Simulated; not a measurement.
Question: Name a neutral molecule of C, Ge, N, O and H with HOMO–LUMO gap (PBE0/def2-TZVPP) between 5.85 and 6.15 eV and size of the dipole moment (PBE/def2-TZVPP) between 0.75 and 1.05 D (PBE0-D4/def2-TZVP geometry).

Answer: `C=[N][GeH]1[CH2][O]1` (5.93 eV, 0.84 D); `O[C]1=[N][GeH2]1` (6.02 eV, 0.95 D). Other molecules can fit too; these were computed, each in one conformer that needn't be the lowest.

Wall time of a run on species here: PBE0-D4/def2-TZVP vibrational analysis, 1.8 min. It ran on 2 threads of Arm Neoverse V1. Shared host; development build.
